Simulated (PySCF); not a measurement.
**Optical rotation: `C[Se@](=O)[C@@H]1C=CC1`, C5H8OSe**

Geometry:
| atom | x (Å) | y (Å) | z (Å) |
| --- | --- | --- | --- |
| C1 | 2.392 | -0.228 | -0.257 |
| Se2 | 1.130 | 1.055 | 0.537 |
| O3 | 1.615 | 1.162 | 2.059 |
| C4 | -0.392 | -0.228 | 0.615 |
| C5 | -1.021 | -0.600 | -0.685 |
| C6 | -2.166 | 0.028 | -0.418 |
| C7 | -1.723 | 0.498 | 0.937 |
| H8 | 3.349 | 0.280 | -0.365 |
| H9 | 2.030 | -0.562 | -1.223 |
| H10 | 2.495 | -1.056 | 0.441 |
| H11 | -0.080 | -1.024 | 1.297 |
| H12 | -0.651 | -1.172 | -1.516 |
| H13 | -3.085 | 0.175 | -0.955 |
| H14 | -1.623 | 1.581 | 1.051 |
| H15 | -2.276 | 0.099 | 1.784 |

The calculation used TDDFT LC-wPBE/def2-SVPD circular dichroism and optical rotation, one conformer, gas phase in PySCF 2.14.0. Geometry: GFN2-xTB.

The molecule is flexible and this is one conformer; a measurement averages over conformers. The calculation is non-relativistic, which matters for the atoms heavier than Zn.

Stereocentres: Se2 S, C4 S.

What is the specific rotation at 633, 589.3, 546, 436, 405, 365, 355 nm?

[α] in deg dm⁻¹ (g/mL)⁻¹:
| λ (nm) | origin-invariant length gauge | modified velocity gauge | length gauge (centre of mass) | isotropic polarisability (au) |
| --- | --- | --- | --- | --- |
| 633 | -200.1 | -207.8 | -201.0 | 89.2 |
| 589.3 | -239.6 | -248.7 | -240.7 | 89.6 |
| 546 | -292.4 | -303.4 | -293.7 | 90.1 |
| 436 | -559.4 | -578.7 | -561.4 | 92.3 |
| 405 | -711.7 | -735.3 | -714.1 | 93.4 |
| 365 | -1035.8 | -1067.8 | -1038.9 | 95.3 |
| 355 | -1155.5 | -1190.3 | -1158.8 | 95.9 |

And for the mirror image at 589.3 nm?

+239.6 deg dm⁻¹ (g/mL)⁻¹ (origin-invariant length gauge): the same size and the opposite sign.

What is the molar rotation [Φ] = [α]·M/100 of the geometry above at 589.3 nm?

With M = 163.09 g/mol, -390.7 deg cm² dmol⁻¹ (origin-invariant length gauge).

The first excitation lies at 5.69 eV (218 nm) with R = -109.2 × 10⁻⁴⁰ esu² cm² (velocity form).

Run time: the PySCF run behind this (15 atoms in its input) took 2.1 min on one thread of Arm Neoverse V1, with a peak memory of 0.96 GiB. The host was shared with other jobs.
